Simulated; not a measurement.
The tungsten ion W3+, 71 electrons, occupied as [Kr] 4d10 4f14 5s2 5p5.75 5d3 6p0.25 (fractional occupations, a model configuration). Method: scalar-relativistic Kohn-Sham, exchange-only r2SCAN, spin-polarised, spherical densities, finite nucleus; open shells are filled with parallel spins first (spin-orbit coupling, left out, can overturn this in heavy ions); meta-GGA in the generalised Kohn-Sham scheme; Fermi nuclear charge, rms radius 5.3658 fm; computed with a radial shooting solver on a logarithmic mesh with Libxc functionals.

Local quantities along the radius. ELF = 1/(1 + alpha^2) is the electron localisation function; alpha = (tau - tau_W)/tau_unif compares the Pauli kinetic energy density with that of the uniform gas (summed over spins). tau is taken from the large components.

```
   r/bohr * ELF (the largest magnitude, 0.999, reaches the edge; | marks zero)
 0.001246 |                                                      *
 0.001689 |                                                      *
 0.002289 |                                                      *
 0.003103 |                                                      *
 0.004205 |                                                      *
 0.005699 |                                                      *
 0.007785 |                                                     *
  0.01055 |                                                    *
   0.0143 |                                             *
  0.01938 |                            *
  0.02627 |                 *
   0.0356 |                         *
  0.04824 |                                      *
  0.06538 |                                     *
  0.08861 |                     *
   0.1201 |                       *
   0.1628 |                                      *
   0.2206 |                             *
   0.2989 |              *
   0.4051 |                                    *
   0.5491 |                                   *
   0.7442 |                   *
    1.017 |                         *
    1.378 |                                 *
    1.867 |                     *
    2.531 |       *
     3.43 |  *
    4.648 |*
      6.3 *
```

On this mesh the ELF has minima near r = 0.026, 0.10, 0.30, 0.87 bohr, which separate the shells, and maxima near 0.056 (0.74), 0.16 (0.71), 0.47 (0.71), 1.4 (0.61).

Timing: the run behind this needed 0.26 s of wall time on one thread (processor not recorded).
